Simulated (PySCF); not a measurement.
Spin states and ions at one geometry of Ra(OCH3)2

PySCF 2.14.0, RKS PBE0, Ra CRENBL with ECP78, O def2-SVP, C def2-SVP, H def2-SVP; non-relativistic Hamiltonian with scalar-relativistic core potentials where named; density fitting; no spin-orbit coupling; singlets restricted, open shells unrestricted. The geometry is relaxed for charge 0, singlet, vacuum:

```xyz
11

Ra   -0.1944    1.8776    0.0000
O    -0.0340    0.5769    1.9599
C     0.0502   -0.4159    2.8981
H    -0.9448   -0.8020    3.2228
H     0.6161   -1.3112    2.5503
H     0.5571   -0.0883    3.8356
O    -0.0340    0.5769   -1.9599
C     0.0502   -0.4159   -2.8981
H    -0.9448   -0.8020   -3.2228
H     0.5571   -0.0883   -3.8356
H     0.6161   -1.3112   -2.5503
```

Energies count from the relaxed state; an electron taken off or put on is at rest in vacuum. Charges and spins are Mulliken's.

Task: Order these states by energy, lowest first.
A. charge +1, doublet, vacuum
B. charge 0, singlet, vacuum
C. charge 0, triplet, vacuum
D. charge -1, doublet, vacuum

Result: D (-0.47 eV), B (0.00 eV), C (3.39 eV), A (7.32 eV).

Task: How do charge and spin on the first atom follow?

Result: 
| state | spin squared | charge on Ra1 (e) | spin on Ra1 (e) | dipole about the centre of mass (D) |
| --- | --- | --- | --- | --- |
| charge 0, singlet, vacuum | 0.00 | 1.19 | 0.00 | 6.27 |
| charge 0, triplet, vacuum | 2.01 | 0.53 | 0.96 | 3.09 |
| charge +1, doublet, vacuum | 0.76 | 1.46 | -0.04 | 1.10 |
| charge -1, doublet, vacuum | 0.75 | 0.29 | 1.01 | 2.12 |

With an electron taken off (doublet) the charges change, summed by element, by Ra +0.28 e, O +0.31 e, C -0.13 e, H +0.54 e. The vertical ionisation energy is 7.32 eV, against −ε(HOMO) = 5.60 eV of the relaxed state. The level lies 1.7 eV too high, as is usual for semilocal functionals and global hybrids, which keep a self-interaction error.

With an electron put on (doublet) the charges change, summed by element, by Ra -0.90 e, O +0.02 e, C +0.05 e, H -0.17 e. The vertical electron affinity is 0.47 eV, against −ε(LUMO) = 1.43 eV of the relaxed state. The basis has no diffuse functions, which an added electron needs. The added electron's level lies above zero.

Open shells may have lower solutions than those found.

No frequency check is given that shows the relaxed geometry to be a minimum, and it was reached by following one of several unstable modes of a saddle point.

Timing: 5 timed runs behind this (inputs of 11 atoms) took 4.2 s to 2.2 min of wall time each (median 7.8 s), on 2 threads of Arm Neoverse V2. The hosts were shared with other jobs.
